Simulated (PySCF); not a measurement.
# Spinor energies of Hs(73+) (hassium, charge +73)

Start: [Ar] 3d10 4s2 4p5; 4p1/2 filled at m_j = +1/2; 4p3/2 filled at m_j = -3/2, -1/2, +1/2, +3/2. Calculated with PySCF 2.14 in an uncontracted even-tempered set (15 s from 16 bohr⁻², ratio 2.8; 14 p from 20 bohr⁻², ratio 2.8; 9 d from 36 bohr⁻², ratio 2.8; 4 f from 85 bohr⁻², ratio 3): generalised Hartree-Fock with the X2C-1e Hamiltonian and a Gaussian nucleus; one run each with spin-orbit coupling (SO) screened by Boettger's factors, then bare. This is a chosen level, not necessarily the ground level.

```csv
spinor shell,electrons,"ε, screened SO (eV)","ε, bare SO (eV)",weight of nominal j (bare SO),"rms radius, bare SO (bohr)"
1s1/2,2,-179127.1,-179115.6,1.000,0.0116
2s1/2,2,-39938.0,-39934.3,1.000,0.0475
2p1/2,2,-38898.7,-39097.2,1.000,0.0388
2p3/2,4,-30075.7,-30040.0,1.000,0.0509
3s1/2,2,-14098.0,-14096.9,1.000,0.121
3p1/2,2,-13633.7,-13681.3,1.000,0.113
3p3/2,4,-11420.9,-11411.6,1.000,0.136
3d3/2,4,-10754.8,-10781.4,1.000,0.116
4s1/2,2,-6730.6,-6730.2,1.000,0.254
4p1/2,1,-6539.9,-6556.0,1.000,0.244
4p3/2,4,-5780.3,-5777.1,1.000,0.272
```

Q: Where does 3d5/2 lie, and what is the 3d spin-orbit splitting (bare SO)?

A: At -10336.7 eV, 444.73 eV above 3d3/2.

| quantity | screened SO | bare SO |
| --- | --- | --- |
| E (hartree) | -37773.47154 | -37786.58178 |
| M_J | 1/2 | 1/2 |
| ⟨J²⟩ | 0.750 | 0.750 |
| ⟨L²⟩ | 2.388 | 2.409 |
| ⟨S²⟩ | 1.138 | 1.159 |

Each row is a mean over spinors that exchange with the open shell spreads, by up to 14.099 eV (3p1/2).

Breit and QED terms are absent; they matter most for the inner s and p1/2 levels.

Densities and radii are taken from the X2C orbitals without a picture-change correction, which distorts them close to the nucleus.
